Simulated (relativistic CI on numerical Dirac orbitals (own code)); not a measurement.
Level scheme of Pa XIII

Computed by Dirac-Coulomb-Breit CI, KLI orbitals optimised for each configuration, QED by a radiative potential, unscaled Slater integrals (own radial code, finite nucleus).

CI space (outside the closed core [Xe] 4f14): 5d10 6s, 5d10 6p, 5d10 5f, 5d10 6d, 5d9 6s 5f, 5d10 6f, 5d9 6s2, 5d10 6g, 5d10 7s, 5d9 6s 6p, 5d10 7p, 5d9 6s 5g. Double excitations out of closed p, d and f shells are left out; levels of such configurations are missing from the list, as are those of other unlisted configurations, and high levels can miss mixing partners.

The lowest level is 5d10 6s 2S_1/2, with 100 % of that term; Hund's rules for 5d10 6s give 2S with J = 1/2, in agreement.

| No. | Configuration | Term | J | E (cm⁻¹) | % | Landé g | Lifetime (s) | jj configuration (%) |
| --- | --- | --- | --- | --- | --- | --- | --- | --- |
| 1 | 5d10 6s | 2S | 1/2 | 0 | 100 | 2.001 |  | 6s (100) |
| 2 | 5d10 6p | 2P° | 1/2 | 169464 | 99 | 0.665 | 2.17e-10 | 6p1/2 (99) |
| 3 | 5d10 6p | 2P° | 3/2 | 278189 | 99 | 1.333 | 5.03e-11 | 6p3/2 (99) |
| 4 | 5d10 5f | 2F° | 5/2 | 285808 | 100 | 0.856 | 8.52e-04 | 5f5/2 (100) |
| 5 | 5d10 5f | 2F° | 7/2 | 293125 | 100 | 1.142 | 1.97e-01 | 5f7/2 (100) |
| 6 | 5d9 6s2 | 2D | 5/2 | 533936 | 94 | 1.199 | 3.01e-10 | 5d5/2^5 (94) |
| 7 | 5d10 6d | 2D | 3/2 | 535941 | 99 | 0.799 | 1.20e-11 | 6d3/2 (99) |
| 8 | 5d10 6d | 2D | 5/2 | 555289 | 94 | 1.200 | 1.95e-11 | 6d5/2 (94) |
| 9 | 5d9 6s2 | 2D | 3/2 | 598443 | 99 | 0.798 | 2.14e-09 | 5d3/2^3 5d5/2^6 (99) |
| 10 | 5d9 6s 6p | 4P° | 5/2 | 676115 | 44 | 1.367 | 1.04e-08 | 5d5/2^5 6s 6p1/2 (98) |
| 11 | 5d10 7s | 2S | 1/2 | 692038 | 100 | 2.002 | 1.06e-11 | 7s (100) |
| 12 | 5d9 6s 6p | 4F° | 7/2 | 693150 | 46 | 1.254 | 6.13e-10 | 5d5/2^5 6s 6p1/2 (96) |
| 13 | 5d9 6s 6p | 2F° | 5/2 | 693789 | 44 | 1.095 | 8.52e-10 | 5d5/2^5 6s 6p1/2 (93) |
| 14 | 5d9 6s 6p | 2P° | 3/2 | 698312 | 27 | 1.173 | 4.42e-10 | 5d5/2^5 6s 6p1/2 (94) |
| 15 | 5d9 6s 6p | 4F° | 3/2 | 740546 | 72 | 0.568 | 2.19e-10 | 5d3/2^3 5d5/2^6 6s 6p1/2 (97) |
| 16 | 5d9 6s 6p | 2F° | 5/2 | 758119 | 39 | 1.016 | 5.81e-10 | 5d3/2^3 5d5/2^6 6s 6p1/2 (92) |
| 17 | 5d9 6s 6p | 2P° | 3/2 | 758874 | 29 | 1.231 | 2.64e-11 | 5d3/2^3 5d5/2^6 6s 6p1/2 (86) |
| 18 | 5d9 6s 6p | 4D° | 1/2 | 761316 | 54 | 0.708 | 2.61e-11 | 5d3/2^3 5d5/2^6 6s 6p1/2 (81) |
| 19 | 5d10 7p | 2P° | 1/2 | 767462 | 62 | 1.249 | 2.45e-11 | 7p1/2 (62) |
| 20 | 5d9 6s 5f | 4P° | 1/2 | 769712 | 57 | 1.774 | 9.61e-11 | 5d5/2^5 6s 5f5/2 (52) |
| 21 | 5d9 6s 5f | 4P° | 3/2 | 776392 | 81 | 1.631 | 7.36e-10 | 5d5/2^5 6s 5f5/2 (71) |
| 22 | 5d9 6s 6p | 4F° | 9/2 | 785405 | 95 | 1.332 | 8.38e-05 | 5d5/2^5 6s 6p3/2 (95) |
| 23 | 5d9 6s 5f | 4P° | 5/2 | 788752 | 62 | 1.490 | 1.51e-08 | 5d5/2^5 6s 5f7/2 (52) |
| 24 | 5d9 6s 5f | 2P° | 1/2 | 790917 | 73 | 0.566 | 7.34e-11 | 5d5/2^5 6s 5f5/2 (84) |
| 25 | 5d9 6s 5f | 4H° | 13/2 | 793485 | 100 | 1.230 |  | 5d5/2^5 6s 5f7/2 (100) |
| 26 | 5d9 6s 5f | 4H° | 11/2 | 794417 | 74 | 1.127 | 1.16e-05 | 5d5/2^5 6s 5f5/2 (75) |
| 27 | 5d9 6s 5f | 4H° | 9/2 | 798201 | 51 | 0.956 | 2.41e-06 | 5d5/2^5 6s 5f5/2 (97) |
| 28 | 5d9 6s 6p | 2D° | 5/2 | 798248 | 41 | 1.305 | 1.25e-09 | 5d5/2^5 6s 6p3/2 (87) |
| 29 | 5d9 6s 6p | 2D° | 3/2 | 798428 | 33 | 1.226 | 2.41e-11 | 5d5/2^5 6s 6p3/2 (88) |
| 30 | 5d9 6s 6p | 4D° | 7/2 | 799248 | 62 | 1.333 | 1.58e-08 | 5d5/2^5 6s 6p3/2 (97) |

Energies count from the lowest computed level; ° marks odd parity; lifetimes are radiative, by E1, M1, E2, M2, E3 decay to levels of this space only; some are left blank where a channel outside the calculation adds to the decay or the decay crosses a small, uncertain gap. Filled j subshells are mostly left out of the jj labels.

The mean weight of the leading LS term, summed over parents, in these 30 levels is 71 %, and that of the leading jj configuration (from the same eigenvectors) 89 %, so jj coupling describes them better and the LS labels are nominal.

At this charge transitions that keep the count of f electrons are usually good to a few per cent. Levels and lines within the n = 5 or 6 shells can be off by up to 10 % or somewhat more, and those that change n by about 2 %, since core polarisation is missing. Levels that differ in their count of f electrons can be misplaced by several ten thousand cm⁻¹, since the correlation energy of f electrons is missing or only estimated; rates across such gaps can be off by orders of magnitude.

LS names give the leading component of a level, which can be under half, so a name can repeat, a term be missing and a line seem to break the LS rules.

The calculation behind this took 0.82 s of wall time on one thread of Intel Xeon 6975P-C (Granite Rapids). The host was shared with other jobs, which can slow a run.
